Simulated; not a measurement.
## Ligand exchange: C2H3Cl + GeH2(CH3)(SH) → C2H4S + GeH2(CH3)Cl

Species: C2H3Cl `C=CCl`, singlet; GeH2(CH3)(SH), singlet; C2H4S `C=CS`, singlet; GeH2(CH3)Cl, singlet. The partners trade Cl for SH: C–Cl and Ge–SH bonds give way to C–SH and Ge–Cl.

Shapes, held fixed at every level: PBE0-D4/def2-TZVP. Flexible molecules stand in one conformer, not always the lowest. Programs: an electronic-structure code. Electronic energies: no zero-point or thermal term.

```
               level                   kind  ΔE (kJ/mol)  less CCSD(T)/def2-TZVPP core time (sum over the molecules)
   PBE-D4/def2-TZVPP                    GGA        -43.3                     +1.3                               14 s
r2SCAN-D4/def2-TZVPP               meta-GGA        -47.4                     -2.8                               28 s
  PBE0-D4/def2-TZVPP          global hybrid        -45.2                     -0.6                               18 s
   B2PLYP/def2-TZVPP          double hybrid        -47.5                     -2.9                               29 s
      MP2/def2-TZVPP    perturbation theory        -46.2                     -1.6                                  –
     CCSD/def2-TZVPP  coupled cluster or CI        -45.8                     -1.2                                  –
  CCSD(T)/def2-TZVPP  coupled cluster or CI        -44.6                      0.0                            3.5 min
```

The highest level, CCSD(T)/def2-TZVPP, gives ΔE = -44.6 kJ/mol; the levels span -47.5 to -43.3. The column of differences is taken from that level and isn't an error. No measured value is set beside it here. Relativity is left out for Ge unless named. Correlated rows may include outer-core shells of Ge, which these sets cover unevenly. Core time is wall time times threads, on shared x86 and Arm servers, and rough.

Run times: 23 timed runs behind this (inputs of 6 to 9 atoms) took 0.55 s to 1.7 min of wall time each (median 3.5 s), on 2 to 4 threads of AMD EPYC 7R13 or Intel Xeon Platinum 8488C (where recorded), plus one NVIDIA H100 GPU for one of the runs. Of these: PBE-D4/def2-TZVPP single point (4 runs), 0.55 to 2.7 s each on 2 to 4 threads; PBE0-D4/def2-TZVP vibrational analysis (3 runs), 15 s to 1.7 min each on 2 to 4 threads. This isn't a like-for-like benchmark. Some hosts and some GPUs were shared, so the times are rough. The program was a development build.
